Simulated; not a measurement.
Born–Oppenheimer molecular dynamics of CH$_{4}$ClNSi (8 atoms, charge 0, multiplicity 1). It starts at the highest image of a converged band. Of that band: Neighbouring images differ by up to 2.2 eV, so the band resolves the path poorly. A vibrational analysis at the climbing image gives 2 clearly imaginary modes (2532i, 126i cm⁻¹): a point of higher order, so a lower path passes nearby.

All numbers below come from RHF/def2-SVP.

* ensemble: NVE (velocity Verlet)
* time step: 0.5 fs
* steps asked: 200
* starting velocities drawn for: 100 K
* seed: 5080

Frames 0.5 fs apart, positions in Å, forces in eV/Å.

Velocities at 55.0 fs (Å/ps):

```
C 6.82 -10.65 -1.92
N -3.27 8.93 5.45
Si -0.65 -1.96 -2.35
Cl 0.84 1.37 1.08
H -34.62 70.40 3.99
H -26.05 -48.23 -32.91
H 7.02 -20.18 -5.76
H 6.07 7.09 9.49
```

```xyz
8
Properties=species:S:1:pos:R:3:forces:R:3 time_fs=55.0 energy_less_start_eV=-0.703 T=1007
C -0.207 1.566 -0.419 0.40 3.90 -4.84
N -0.107 0.724 0.536 -0.86 2.89 3.44
Si 0.329 -0.933 0.200 0.31 -0.81 0.08
Cl -1.247 -2.025 -0.631 0.25 0.38 0.44
H 0.223 1.350 -1.450 -0.56 -1.12 0.94
H -0.339 1.626 1.206 0.62 -5.27 -0.21
H 1.339 -0.881 -0.853 0.07 0.14 -0.12
H 0.873 -1.614 1.373 -0.23 -0.11 0.28
8
Properties=species:S:1:pos:R:3:forces:R:3 time_fs=55.5 energy_less_start_eV=-0.824 T=1160
C -0.204 1.561 -0.420 0.11 4.46 -4.57
N -0.109 0.729 0.539 -0.66 1.98 2.91
Si 0.329 -0.934 0.199 0.36 -0.71 0.18
Cl -1.247 -2.025 -0.630 0.23 0.36 0.43
H 0.204 1.384 -1.447 -0.31 -1.44 0.55
H -0.351 1.595 1.189 0.53 -4.74 0.34
H 1.343 -0.891 -0.856 0.01 0.17 -0.05
H 0.875 -1.610 1.378 -0.26 -0.09 0.20
8
Properties=species:S:1:pos:R:3:forces:R:3 time_fs=56.0 energy_less_start_eV=-0.952 T=1321
C -0.200 1.557 -0.423 -0.17 4.88 -4.12
N -0.111 0.734 0.543 -0.35 0.79 2.00
Si 0.328 -0.936 0.198 0.41 -0.58 0.29
Cl -1.246 -2.024 -0.630 0.20 0.35 0.42
H 0.186 1.414 -1.442 -0.04 -1.71 0.08
H -0.362 1.554 1.173 0.30 -3.86 1.19
H 1.347 -0.900 -0.859 -0.06 0.21 0.01
H 0.878 -1.607 1.383 -0.30 -0.07 0.12
8
Properties=species:S:1:pos:R:3:forces:R:3 time_fs=56.5 energy_less_start_eV=-1.041 T=1430
C -0.197 1.554 -0.426 -0.45 5.15 -3.48
N -0.113 0.739 0.547 0.17 -0.80 0.58
Si 0.328 -0.937 0.197 0.44 -0.44 0.40
Cl -1.246 -2.023 -0.629 0.18 0.33 0.41
H 0.167 1.441 -1.438 0.23 -1.93 -0.45
H -0.373 1.503 1.160 -0.14 -2.49 2.43
H 1.350 -0.909 -0.862 -0.11 0.24 0.08
H 0.879 -1.604 1.389 -0.33 -0.05 0.04
8
Properties=species:S:1:pos:R:3:forces:R:3 time_fs=57.0 energy_less_start_eV=-1.046 T=1436
C -0.193 1.552 -0.430 -0.71 5.27 -2.66
N -0.115 0.744 0.550 0.96 -2.80 -1.45
Si 0.328 -0.938 0.196 0.47 -0.30 0.50
Cl -1.245 -2.022 -0.628 0.15 0.31 0.39
H 0.149 1.462 -1.434 0.49 -2.09 -0.98
H -0.384 1.446 1.153 -0.84 -0.62 4.08
H 1.353 -0.918 -0.865 -0.17 0.27 0.15
H 0.880 -1.601 1.395 -0.35 -0.04 -0.04
8
Properties=species:S:1:pos:R:3:forces:R:3 time_fs=57.5 energy_less_start_eV=-0.975 T=1354
C -0.190 1.551 -0.434 -0.95 5.28 -1.70
N -0.116 0.749 0.554 1.96 -4.87 -3.86
Si 0.328 -0.939 0.195 0.49 -0.17 0.58
Cl -1.245 -2.022 -0.628 0.12 0.28 0.38
H 0.132 1.479 -1.433 0.71 -2.19 -1.44
H -0.396 1.387 1.155 -1.75 1.40 5.94
H 1.356 -0.926 -0.868 -0.21 0.29 0.21
H 0.879 -1.598 1.401 -0.37 -0.03 -0.11
8
Properties=species:S:1:pos:R:3:forces:R:3 time_fs=58.0 energy_less_start_eV=-0.934 T=1313
C -0.187 1.551 -0.439 -1.17 5.19 -0.73
N -0.118 0.752 0.557 2.85 -6.19 -5.92
Si 0.328 -0.940 0.194 0.51 -0.05 0.64
Cl -1.244 -2.021 -0.627 0.09 0.25 0.36
H 0.116 1.490 -1.435 0.88 -2.24 -1.74
H -0.413 1.332 1.172 -2.53 2.75 7.30
H 1.358 -0.933 -0.870 -0.24 0.31 0.25
H 0.878 -1.595 1.407 -0.38 -0.02 -0.16
8
Properties=species:S:1:pos:R:3:forces:R:3 time_fs=58.5 energy_less_start_eV=-1.063 T=1480
C -0.184 1.552 -0.444 -1.36 5.03 0.14
N -0.118 0.755 0.559 3.11 -6.06 -6.59
Si 0.328 -0.942 0.193 0.54 0.03 0.68
Cl -1.244 -2.020 -0.626 0.05 0.22 0.33
H 0.103 1.497 -1.442 0.98 -2.25 -1.82
H -0.436 1.284 1.206 -2.67 2.73 7.19
H 1.360 -0.939 -0.871 -0.25 0.31 0.28
H 0.876 -1.593 1.412 -0.39 -0.02 -0.21
8
Properties=species:S:1:pos:R:3:forces:R:3 time_fs=59.0 energy_less_start_eV=-1.359 T=1845
C -0.182 1.554 -0.449 -1.49 4.83 0.77
N -0.119 0.756 0.560 2.51 -4.72 -5.52
Si 0.328 -0.943 0.192 0.56 0.09 0.69
Cl -1.243 -2.019 -0.626 0.01 0.18 0.31
H 0.092 1.497 -1.452 1.01 -2.23 -1.66
H -0.465 1.242 1.258 -1.95 1.55 5.35
H 1.361 -0.945 -0.872 -0.25 0.31 0.30
H 0.874 -1.590 1.416 -0.39 -0.02 -0.24
8
Properties=species:S:1:pos:R:3:forces:R:3 time_fs=59.5 energy_less_start_eV=-1.651 T=2209
C -0.180 1.558 -0.453 -1.57 4.58 1.16
N -0.119 0.757 0.560 1.40 -3.14 -3.46
Si 0.328 -0.944 0.191 0.58 0.14 0.68
Cl -1.243 -2.018 -0.625 -0.03 0.14 0.29
H 0.084 1.493 -1.467 0.98 -2.18 -1.27
H -0.499 1.203 1.322 -0.73 0.18 2.56
H 1.362 -0.950 -0.872 -0.23 0.30 0.30
H 0.870 -1.588 1.421 -0.39 -0.02 -0.25
8
Properties=species:S:1:pos:R:3:forces:R:3 time_fs=60.0 energy_less_start_eV=-1.791 T=2389
C -0.178 1.562 -0.458 -1.60 4.28 1.33
N -0.118 0.758 0.559 0.29 -2.01 -1.43
Si 0.328 -0.945 0.190 0.58 0.20 0.66
Cl -1.242 -2.017 -0.624 -0.07 0.10 0.27
H 0.077 1.483 -1.485 0.90 -2.11 -0.72
H -0.535 1.165 1.392 0.48 -0.72 -0.14
H 1.362 -0.954 -0.871 -0.21 0.29 0.28
H 0.865 -1.585 1.424 -0.38 -0.02 -0.25
8
Properties=species:S:1:pos:R:3:forces:R:3 time_fs=60.5 energy_less_start_eV=-1.757 T=2351
C -0.176 1.566 -0.462 -1.58 3.92 1.35
N -0.118 0.757 0.559 -0.55 -1.44 0.02
Si 0.328 -0.946 0.190 0.57 0.27 0.64
Cl -1.242 -2.017 -0.623 -0.10 0.06 0.25
H 0.073 1.468 -1.504 0.81 -1.99 -0.08
H -0.570 1.126 1.462 1.40 -1.05 -2.20
H 1.361 -0.957 -0.870 -0.17 0.27 0.26
H 0.859 -1.583 1.427 -0.37 -0.03 -0.24
```

Of the whole run (100 fs, mean temperature of the second half 1671 K): The conserved energy stayed within 3.7 meV per atom of its start (net change -0.39 meV per atom), so there is no drift, though single steps change it by up to 33 meV in the whole system, a sign of fast motions only just resolved. The system heated up, since it started high on the potential surface and ran downhill. A run of 0.1 ps of so small a system gives no equilibrium averages. The orbitals stay closed-shell, which can raise the energy where a bond breaks towards radicals; this wasn't checked here.

The run took 4.2 min on 1 CPU thread of a shared host.
